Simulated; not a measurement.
**Energy profile**

The step: CH₃AlCl₂ ([CH3][Al]([Cl])[Cl]) + CH₄O ([CH3][OH]) → CH₃AlCl₂O ([CH3][O][Al]([Cl])[Cl]) + CH₄; bonds formed: C2–H5; dative contacts that become bonds: Al1–O6; bonds broken: Al1–C2, H5–O6 (atoms numbered as in the saddle structure below).

```
13
angstrom
Al -1.1530 -0.0446 0.4332
C 0.3390 -1.3074 1.1845
Cl -2.1879 -0.8957 -1.1913
Cl -2.2889 0.7916 1.9797
H 0.6276 -0.1420 0.3735
O 0.2749 0.9084 -0.1392
C 0.6695 1.3234 -1.4369
H -0.3796 -2.1374 1.1380
H 1.2425 -1.7363 0.7379
H 0.5406 -1.0887 2.2334
H 0.5135 0.5304 -2.1730
H 1.7236 1.6041 -1.4145
H 0.0781 2.1942 -1.7252
```

Electronic energies by CCSD(T) at an estimated basis limit (MP2 extrapolated from triple and quadruple zeta, plus CCSD(T) − MP2 in triple zeta), on PBE0-D4/def2-TZVP structures; C2H7AlCl2O, singlet; no counterpoise correction. Computed with an electronic-structure code (basis: def2-TZVPP and def2-QZVPP); correlated methods freeze the cores. Extrapolation: Hartree–Fock as exp(−7.88 √X), correlation as X^−2.97.

(1) Give the profile in eV, counted from the separated reactants. (Judge from chemistry; the value comes from the calculation.)

The T1 diagnostic stays at or below 0.011.

Answers

(1) The calculation gives:
| point | eV |
| --- | --- |
| separated: CH3AlCl2 (linked as [CH3][Al]([Cl])[Cl]; Al1, C2, Cl3, Cl4, H8, H9, H10; singlet) + CH4O (linked as [CH3][OH]; H5, O6, C7, H11, H12, H13; singlet) | 0.000 |
| start structure | -1.243 |
| saddle | -0.133 |
| end structure | -1.455 |
| separated: CH3AlCl2O (linked as [CH3][O][Al]([Cl])[Cl]; Al1, Cl3, Cl4, O6, C7, H11, H12, H13; singlet) + CH4 (C2, H5, H8, H9, H10; singlet) | -1.331 |
The saddle lies below the separated reactants: the barrier is submerged.

The step is the kind of ligand exchange by which a precursor binds to a hydroxyl group, or is hydrolysed, in atomic layer deposition of oxides.

For scale, one of the runs: CCSD(T)/def2-TZVPP, 317 basis functions, launched by `dft run in.yaml --threads 4 --pin off --events-out ev --progress --plain --max-ram 46080MiB --backend cuda --devices 0, --max-vram 37GiB`. Time: 7 s of wall clock on 4 CPU threads of an AMD EPYC 7R13 and a share of one NVIDIA H100; the host was shared. Peak host memory: 0.86 GiB.
